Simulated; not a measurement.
The same atomization along the group B, Al, Ga, In.

Program: an electronic-structure code. Geometries: PBE0-D4/def2-TZVP. ΔE: electronic, gas phase. CBS: MP2 limit from def2 TZ/QZ plus the TZ coupled-cluster correction, frozen cores. Small cases extrapolate CCSD(T) itself. For atomizations the MP2-based limit and the directly extrapolated one differ by several kJ/mol either way, and by 10 to 25 for some Ge, Se and Sn compounds, so smaller differences from it don't rank the levels. Open shells (•) are unrestricted, without spin–orbit coupling. Spin–orbit coupling would lower the free atoms: a little for Al, B, C, S; clearly for Ga; strongly for In. def2 core potentials past Kr. For Ga, In outer-core shells are correlated without core-valence functions, so the limit isn't a true one: a few kJ/mol of doubt a bond, and 10 to 20 or more in all where bonds break to atoms. Scalar relativity is left out up to krypton. One conformer a species, not always the lowest.

Question: Order these by ΔE at CCSD(T)/CBS, lowest first. (Estimate.)
A. `[CH3][Ga]([SH])[SH]` → C• + Ga• + 5 H• + 2 S•
B. `CB(S)S` → C• + B• + 5 H• + 2 S•
C. `[CH3][Al]([SH])[SH]` → C• + Al• + 5 H• + 2 S•
D. `[CH3][In]([SH])[SH]` → C• + In• + 5 H• + 2 S•

Answer: D (+2786.7 kJ/mol), A (+2896.3 kJ/mol), C (+3002.7 kJ/mol), B (+3209.5 kJ/mol).

Largest T1 diagnostic: 0.018, for Al•.

Extrapolated directly: `[CH3][Al]([SH])[SH]` → C• + Al• + 5 H• + 2 S•; `CB(S)S` → C• + B• + 5 H• + 2 S•.

Wall-clock times of runs on species here (9 atoms): PBE0-D4/def2-TZVP relaxation (4 runs), 11 s to 3.4 min each on 2 to 4 threads, plus one NVIDIA H100 GPU for one of the runs; PBE0-D4/def2-TZVP vibrational analysis (2 runs), 2.2 to 2.8 min each on 4 threads. They ran on various AMD EPYC and Intel Xeon processors. The hosts and some GPUs were shared, and the program was a development build.
